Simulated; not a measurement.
Species: Sg3+. Configuration: [Rn] 5f14 6d3.

Calculated with a radial shooting solver on a logarithmic mesh with Libxc functionals: scalar-relativistic Kohn-Sham, PBE, spin-polarised, spherical densities, point nucleus; open shells are filled with parallel spins first (spin-orbit coupling, left out, can overturn this in heavy ions).

Energy parts (hartree):
total: -40532.4054
kinetic: 51907.0442
electron-nucleus: -106397.2645
Hartree: 14572.3423
exchange-correlation: -614.5274

Orbitals (lengths in bohr, moments of r in powers of bohr; <r^-3> diverges for s and p1/2):
| orbital | occ. | eigenvalue (hartree) | <r^4> | <1/r> | <r^-3> | <r> |
|---|---|---|---|---|---|---|
| 1s up | 1 | -6121.079 | 8.657e-08 | 165.8 | - | 0.01081 |
| 1s down | 1 | -6121.080 | 8.657e-08 | 165.8 | - | 0.01081 |
| 2s up | 1 | -1214.189 | 0.00001096 | 39.04 | - | 0.04540 |
| 2s down | 1 | -1214.186 | 0.00001096 | 39.04 | - | 0.04540 |
| 2p up | 3 | -941.7358 | 0.00001217 | 29.09 | 89420 | 0.04466 |
| 2p down | 3 | -941.7333 | 0.00001217 | 29.09 | 89430 | 0.04466 |
| 3s up | 1 | -320.7083 | 0.0003880 | 14.05 | - | 0.1180 |
| 3s down | 1 | -320.7076 | 0.0003880 | 14.05 | - | 0.1180 |
| 3p up | 3 | -247.4904 | 0.0005381 | 11.35 | 22980 | 0.1263 |
| 3p down | 3 | -247.4897 | 0.0005381 | 11.35 | 22980 | 0.1263 |
| 3d up | 5 | -198.6895 | 0.0004272 | 10.31 | 2178 | 0.1159 |
| 3d down | 5 | -198.6878 | 0.0004272 | 10.31 | 2178 | 0.1159 |
| 4s up | 1 | -89.22326 | 0.007362 | 6.147 | - | 0.2524 |
| 4s down | 1 | -89.22120 | 0.007362 | 6.147 | - | 0.2524 |
| 4p up | 3 | -65.52322 | 0.01138 | 5.114 | 6500 | 0.2796 |
| 4p down | 3 | -65.52139 | 0.01138 | 5.114 | 6500 | 0.2796 |
| 4d up | 5 | -46.92491 | 0.01388 | 4.596 | 576.0 | 0.2887 |
| 4d down | 5 | -46.92269 | 0.01388 | 4.596 | 576.0 | 0.2887 |
| 4f up | 7 | -28.86703 | 0.01323 | 4.249 | 134.5 | 0.2762 |
| 4f down | 7 | -28.86498 | 0.01323 | 4.249 | 134.5 | 0.2762 |
| 5s up | 1 | -22.42133 | 0.1126 | 2.878 | - | 0.5046 |
| 5s down | 1 | -22.41620 | 0.1127 | 2.878 | - | 0.5047 |
| 5p up | 3 | -14.69604 | 0.2007 | 2.389 | 1766 | 0.5794 |
| 5p down | 3 | -14.69185 | 0.2007 | 2.388 | 1765 | 0.5795 |
| 5d up | 5 | -8.12768 | 0.3664 | 2.022 | 134.5 | 0.6617 |
| 5d down | 5 | -8.12371 | 0.3652 | 2.023 | 134.5 | 0.6615 |
| 5f up | 7 | -2.12167 | 1.441 | 1.519 | 19.69 | 0.8632 |
| 5f down | 7 | -2.10759 | 1.374 | 1.527 | 19.89 | 0.8567 |
| 6s up | 1 | -4.39064 | 2.394 | 1.248 | - | 1.079 |
| 6s down | 1 | -4.36246 | 2.337 | 1.255 | - | 1.073 |
| 6p up | 3 | -2.52125 | 6.348 | 0.9522 | 294.4 | 1.362 |
| 6p down | 3 | -2.46312 | 6.149 | 0.9626 | 303.2 | 1.351 |
| 6d up | 3 | -1.10365 | 30.94 | 0.6396 | 12.13 | 1.971 |
| 6d down | 0 | -1.02059 | 31.49 | 0.6417 | 12.37 | 1.973 |

The highest occupied level is 6d up at -30.032 eV. Spin moment in Bohr magnetons: 3. Summed over all electrons, <r^2> = 51.46 bohr^2, which gives a Langevin (diamagnetic) susceptibility term of -40.8 x 10^-6 cm^3/mol. The density falls to 0.001 e/bohr^3 at r = 3.63 bohr. For comparison, the ionisation energy in NIST's Atomic Spectra Database is 35.5 eV (semi-empirical). In exact Kohn-Sham theory the highest level is minus the ionisation energy, but local and semilocal functionals leave it too shallow, through self-interaction and a potential that decays too fast; potentials with the right tail come closer.

Timing: the calculation behind this took 0.52 s (wall time) on one thread (processor not recorded).
